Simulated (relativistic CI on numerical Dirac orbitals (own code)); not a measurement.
## Slater and spin-orbit integrals, Mt64+

Calculated at this level of theory: Dirac-Coulomb-Breit CI, separate exchange-only KLI orbitals for each configuration, model QED (radiative potential, 1s self-energy scaled to tabulated hydrogen-like ionisation energies), unscaled Slater integrals (own radial code, finite nucleus).

Slater integrals F^k, G^k are unscaled and averaged over j, outside the closed core [Ar] 3d10; ζ comes from projecting the Hamiltonian with its Breit term on Σ l·s of the shell.

- 4s2 4p6 4d9: ζ(4d) = 423860 cm⁻¹; <r>(4d) = 0.2483, <r^2>(4d) = 0.0707 (bohr units).
- 4s2 4p6 4d8 4f: F^2(4d,4d) = 399100, F^4(4d,4d) = 271620, ζ(4d) = 423520, F^2(4d,4f) = 404570, F^4(4d,4f) = 261620, G^1(4d,4f) = 388010, G^3(4d,4f) = 275150, G^5(4d,4f) = 204500, ζ(4f) = 94795 cm⁻¹; <r>(4d) = 0.2484, <r^2>(4d) = 0.07078, <r>(4f) = 0.2272, <r^2>(4f) = 0.05823 (bohr units).
- 4s2 4p5 4d10: ζ(4p) = 3.9862e+06 cm⁻¹; <r>(4p) = 0.2446, <r^2>(4p) = 0.06835 (bohr units).

(1) Give the Racah parameters of the d shell in 4s2 4p6 4d8 4f.

Averages of the first 10 configurations, taken without configuration mixing, which lowers the lowest level and can move excited configurations by several eV; other configurations of the list can lie among them:

```json
{"Configuration": "4s2 4p6 4d9", "Parity": "even", "States": "10", "Average energy above the lowest level (eV)": "54.7"}
{"Configuration": "4s2 4p6 4d8 4f", "Parity": "odd", "States": "630", "Average energy above the lowest level (eV)": "505.9"}
{"Configuration": "4s2 4p5 4d10", "Parity": "odd", "States": "6", "Average energy above the lowest level (eV)": "726.2"}
{"Configuration": "4s2 4p5 4d9 4f", "Parity": "even", "States": "840", "Average energy above the lowest level (eV)": "1173.3"}
{"Configuration": "4s 4p6 4d10", "Parity": "even", "States": "2", "Average energy above the lowest level (eV)": "1449.9"}
{"Configuration": "4s 4p6 4d9 4f", "Parity": "odd", "States": "280", "Average energy above the lowest level (eV)": "1897.0"}
{"Configuration": "4s2 4p6 4d8 5s", "Parity": "even", "States": "90", "Average energy above the lowest level (eV)": "1299.4"}
{"Configuration": "4s2 4p6 4d7 4f 5s", "Parity": "odd", "States": "3360", "Average energy above the lowest level (eV)": "1749.5"}
{"Configuration": "4s2 4p6 4d8 5p", "Parity": "odd", "States": "270", "Average energy above the lowest level (eV)": "1616.2"}
{"Configuration": "4s2 4p6 4d8 5d", "Parity": "even", "States": "450", "Average energy above the lowest level (eV)": "1913.6"}
```

Answers

(1) B = F²/49 − 5F⁴/441 = 5065 cm⁻¹ and C = 35F⁴/441 = 21557 cm⁻¹.

Timing: the run behind this took 3.3 s of wall time on one thread of Arm Neoverse N1. The host was shared, so the time is rough.
